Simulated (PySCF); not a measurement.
Geometry (Å), atoms numbered from 1 in this order:
```xyz
19

C    -1.8245   -0.0234    2.5740
C    -1.7748    0.4573    1.4625
C    -1.6638    0.9892    0.1201
P    -0.2731    0.2635   -0.8697
C    -0.5791   -1.5290   -0.8093
Se   -0.1729    1.0757   -2.8016
C     1.2026    0.5597    0.1729
C     2.4830   -0.0056   -0.4190
H    -1.8899   -0.4317    3.5656
H    -1.4972    2.0788    0.1175
H    -2.5763    0.8077   -0.4713
H     0.2583   -2.0446   -1.2989
H    -0.6906   -1.8759    0.2289
H    -1.4942   -1.7394   -1.3799
H     1.2671    1.6562    0.2656
H     0.9886    0.1540    1.1760
H     2.4601   -1.1049   -0.4704
H     2.6405    0.3794   -1.4376
H     3.3490    0.2781    0.1971
```

Geometry: PBE0-D3(BJ)/def2-SVP; GIAO shifts from PySCF, gas phase, non-relativistic, averaged over equivalent atoms.

At KT2/pcSseg-1 (222 basis functions, 52 s wall time on 1 thread of an Arm Neoverse V2, shared host):
| atoms | δ (ppm) |
| --- | --- |
| C2 | 72.8 |
| C1 | 71.0 |
| C3 | 34.5 |
| C7 | 30.2 |
| C5 | 19.1 |
| C8 | 7.6 |
| P4 | 30.4 |
| Se6 | -386.2 |
| H11 | 2.94 |
| H10 | 2.81 |
| H16 | 2.67 |
| H9 | 2.35 |
| H12/H13/H14 | 1.68 |
| H17/H18/H19 | 1.27 |
| H15 | 1.15 |

Referencing at the same level of theory: ¹³C (σref 183.22), ¹H (σref 31.18) vs TMS; ³¹P (σref 325.43) vs H3PO4; ⁷⁷Se (σref 1721.33) vs Me2Se.

Problem. Predict the values at PBE0/pcSseg-1 on the same geometry.

Solution. 
```json
{"atoms": "C2", "δ at PBE0/pcSseg-1": "80.3", "change": "+7.5"}
{"atoms": "C1", "δ at PBE0/pcSseg-1": "79.4", "change": "+8.4"}
{"atoms": "C3", "δ at PBE0/pcSseg-1": "32.2", "change": "-2.3"}
{"atoms": "C7", "δ at PBE0/pcSseg-1": "28.3", "change": "-1.9"}
{"atoms": "C5", "δ at PBE0/pcSseg-1": "18.5", "change": "-0.6"}
{"atoms": "C8", "δ at PBE0/pcSseg-1": "6.8", "change": "-0.8"}
{"atoms": "P4", "δ at PBE0/pcSseg-1": "34.1", "change": "+3.7"}
{"atoms": "Se6", "δ at PBE0/pcSseg-1": "-394.0", "change": "-7.8"}
{"atoms": "H11", "δ at PBE0/pcSseg-1": "2.76", "change": "-0.18"}
{"atoms": "H10", "δ at PBE0/pcSseg-1": "2.64", "change": "-0.17"}
{"atoms": "H16", "δ at PBE0/pcSseg-1": "2.39", "change": "-0.28"}
{"atoms": "H9", "δ at PBE0/pcSseg-1": "2.19", "change": "-0.16"}
{"atoms": "H12/H13/H14", "δ at PBE0/pcSseg-1": "1.62", "change": "-0.06"}
{"atoms": "H17/H18/H19", "δ at PBE0/pcSseg-1": "1.25", "change": "-0.02"}
{"atoms": "H15", "δ at PBE0/pcSseg-1": "1.15", "change": "+0.00"}
```

References, each an isolated molecule treated in the same way: TMS for ¹³C (σ = 184.41 ppm), ¹H (σ = 31.27 ppm); H3PO4 for ³¹P (σ = 310.13 ppm); ⁷⁷Se (σ = 1769.71 ppm) vs Me2Se.

The largest change is at C1 (terminal alkyne carbon). Cost: 222 basis functions, 42 s wall time on 1 thread of an Arm Neoverse V2, shared host. The order of the carbon signals is the same at both levels.

Relativistic effects, spin–orbit coupling among them, are left out; they matter for Se and for the light atoms bonded to it. Experimental scales use liquid or dissolved standards, which lie at an offset from isolated H3PO4.
